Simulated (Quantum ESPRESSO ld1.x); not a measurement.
Results of a calculation; reference values are marked as such.
The lawrencium ion Lr2+, 101 electrons, occupied as [Rn] 5f14 7s1. Code: ld1.x of Quantum ESPRESSO 7.5. Model: Dirac Kohn-Sham, revPBE, spin-unpolarised, spherical densities, point nucleus.

Unscreened Slater integrals over Kohn-Sham orbitals (eV). Large and small components are both included.

integral           value
F0(7s1/2,7s1/2)   8.1692
F0(7s1/2,5f7/2)   10.325
G3(7s1/2,5f7/2)  0.57536
F0(7s1/2,5f5/2)   10.354
G3(7s1/2,5f5/2)  0.53954
F0(7s1/2,6p3/2)   9.8368
G1(7s1/2,6p3/2)   1.4479
F0(7s1/2,6p1/2)   10.077
G1(7s1/2,6p1/2)  0.69336
F0(5f7/2,5f7/2)   24.697
F2(5f7/2,5f7/2)   12.191
F4(5f7/2,5f7/2)   7.9558
F6(5f7/2,5f7/2)   5.8432
F0(5f7/2,5f5/2)   25.093
F2(5f7/2,5f5/2)   12.399
F4(5f7/2,5f5/2)   8.0988
G2(5f7/2,5f5/2)   12.374
G4(5f7/2,5f5/2)   8.0856
G6(5f7/2,5f5/2)   5.9420
F0(5f7/2,6p3/2)   18.102
F2(5f7/2,6p3/2)   7.4457
G2(5f7/2,6p3/2)   4.3972
G4(5f7/2,6p3/2)   3.2925
F0(5f7/2,6p1/2)   20.806
G4(5f7/2,6p1/2)   4.9750
F0(5f5/2,5f5/2)   25.507
F2(5f5/2,5f5/2)   12.630
F4(5f5/2,5f5/2)   8.2602
F0(5f5/2,6p3/2)   18.241
F2(5f5/2,6p3/2)   7.3401
G2(5f5/2,6p3/2)   4.1428
G4(5f5/2,6p3/2)   3.1318
F0(5f5/2,6p1/2)   21.021
G2(5f5/2,6p1/2)   6.6098
F0(6p3/2,6p3/2)   15.600
F2(6p3/2,6p3/2)   8.5190
F0(6p3/2,6p1/2)   16.931
G2(6p3/2,6p1/2)   8.2862
F0(6p1/2,6p1/2)   18.860

The run behind this needed 1.8 s of wall time on one thread (processor not recorded).
